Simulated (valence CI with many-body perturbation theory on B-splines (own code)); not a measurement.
**From CI to CI+MBPT in Lv LXXXIII**

Computed by configuration interaction combined with many-body perturbation theory (CI+MBPT): six valence electrons over a frozen Dirac-Fock core [Ar] 3d10, a basis of 9 s, 9 p, 8 d, 6 f, 3 g, 1 h functions for each j, with the one-electron correlation potential Σ1, the two-electron term Σ2, the three-electron term Σ3, Breit, model QED; selected CI, second order for the rest, scaled by the run's own slope (own B-spline code, finite nucleus).

No measured spectrum was set against this ion. As an estimate, large intervals hold to a few tenths of a per cent, small ones and those within an open d or f shell to about a per cent. Among the levels kept, up to 750 cm⁻¹ of a level comes from second order outside the variational space, and about a tenth of that is noise between levels of different J, which matters for small intervals. The start configuration was taken from a lighter ion of the sequence.

Each rung adds one term. CI alone is the Dirac-Coulomb CI over the frozen core; QED comes last and gives the full result, which names the levels. Energies are above (4s^2 4p1/2^2 4p3/2^2) J=2 on the same rung, in eV.

Levels are named by their leading jj configuration (3d3/2^4 stands for four electrons in 3d with j = 3/2), which in mixed levels can hold well under half, so a name can repeat and another be missing.

```tsv
Level	CI alone	Σ1	Σ2	Σ3	Breit	QED	Full
(4s^2 4p1/2^2 4p3/2^2) J=0	16.7	0.00	-0.16	-0.06	+0.33	0.00	16.8
(4s^2 4p1/2^2 4p3/2 4d3/2) J=2	318.7	-0.51	-0.39	+0.03	+0.04	-2.40	315.4
(4s^2 4p1/2^2 4p3/2 4d3/2) J=0	324.2	-0.51	-0.42	+0.03	+0.45	-2.40	321.4
(4s^2 4p1/2^2 4p3/2 4d3/2) J=1	326.6	-0.51	-0.55	+0.01	+0.10	-2.40	323.2
(4s^2 4p1/2^2 4p3/2 4d3/2) J=3	327.0	-0.51	-0.43	-0.01	-0.24	-2.40	323.4
(4s^2 4p1/2^2 4p3/2 4d5/2) J=4	523.7	-0.18	-0.41	+0.03	-3.10	-2.02	518.0
(4s^2 4p1/2^2 4p3/2 4d5/2) J=2	533.8	-0.18	-0.83	+0.01	-2.89	-2.03	527.9
(4s^2 4p1/2^2 4p3/2 4d5/2) J=3	552.7	-0.18	-1.45	-0.07	-3.01	-2.03	546.0
(4s^2 4p1/2^2 4p3/2 4d5/2) J=1	559.8	-0.18	-1.22	-0.11	-2.58	-2.03	553.6
(4s^2 4p1/2^2 4d3/2^2) J=2	643.7	-1.02	-0.85	+0.03	+0.07	-4.80	637.2
(4s^2 4p1/2^2 4d3/2^2) J=0	661.7	-1.02	-1.02	-0.02	+0.57	-4.79	655.4
(4s^2 4p1/2^2 4d3/2 4d5/2) J=3	854.5	-0.64	-1.13	0.00	-3.09	-4.18	845.5
(4s^2 4p1/2^2 4d3/2 4d5/2) J=4	856.7	-0.58	-0.89	-0.01	-3.53	-3.91	847.8
(4s^2 4p1/2^2 4d3/2 4d5/2) J=2	862.9	-0.65	-1.32	-0.01	-2.96	-4.23	853.7
(4s^2 4p1/2^2 4d3/2 4d5/2) J=1	868.9	-0.69	-1.56	-0.01	-2.44	-4.43	859.8
(4s^2 4p1/2^2 4p3/2 4f5/2) J=3	881.4	-0.37	-1.30	-0.44	-3.98	-2.83	872.5
(4s^2 4p1/2^2 4p3/2 4f5/2) J=2	886.7	-0.36	-1.28	-0.47	-3.91	-2.75	877.9
(4s^2 4p1/2^2 4p3/2 4f5/2) J=1	889.2	-0.32	-1.15	-0.50	-3.73	-2.59	880.9
(4s^2 4p1/2^2 4p3/2 4f5/2) J=4	900.5	-0.41	-1.71	-0.52	-4.30	-3.05	890.5
(4s^2 4p1/2^2 4p3/2 4f7/2) J=5	951.7	-0.06	-0.92	-0.52	-6.33	-2.36	941.5
(4s^2 4p1/2^2 4p3/2 4f7/2) J=3	952.0	-0.07	-0.97	-0.53	-5.97	-2.37	942.1
(4s^2 4p1/2^2 4p3/2 4f7/2) J=4	954.2	-0.09	-0.91	-0.57	-6.02	-2.44	944.2
(4s^2 4p1/2^2 4p3/2 4f7/2) J=2	966.7	-0.07	-1.06	-0.63	-5.63	-2.38	956.9
(4s^2 4p1/2^2 4d5/2^2) J=4	1081.9	-0.35	-2.16	-0.08	-6.04	-4.03	1069.2
(4s^2 4p1/2^2 4d5/2^2) J=2	1086.4	-0.36	-2.11	-0.07	-5.62	-4.04	1074.2
(4s^2 4p1/2^2 4d5/2^2) J=0	1102.3	-0.36	-2.17	-0.10	-5.10	-4.05	1090.5
(4s^2 4p1/2 4p3/2^3) J=1	1176.1	+1.04	+1.09	+0.01	-12.48	-0.05	1165.7
(4s^2 4p1/2 4p3/2^3) J=2	1183.7	+1.04	+1.01	-0.03	-12.72	-0.06	1172.9
(4s^2 4p1/2^2 4d3/2 4f5/2) J=4	1191.3	-0.83	-1.02	-0.38	-4.35	-4.98	1179.8
(4s^2 4p1/2^2 4d3/2 4f5/2) J=2	1198.5	-0.83	-1.36	-0.42	-3.95	-4.98	1186.9
(4s^2 4p1/2^2 4d3/2 4f5/2) J=3	1212.9	-0.83	-1.79	-0.59	-4.09	-4.98	1200.6
```

The middle columns are the shifts that each term adds.

Question: How does the ionisation energy move along the ladder, and which term matters most?

Answer: CI alone 7150.8, + Σ1 7152.5, + Σ2 7153.8, + Σ3 7152.9, + Breit 7145.3, + QED 7143.2 eV. The largest step is Breit, -7.6 eV.

Timing: the run behind this took 10 min (wall time) on one thread of Intel Xeon at 2.3 GHz. The host was shared with other jobs.
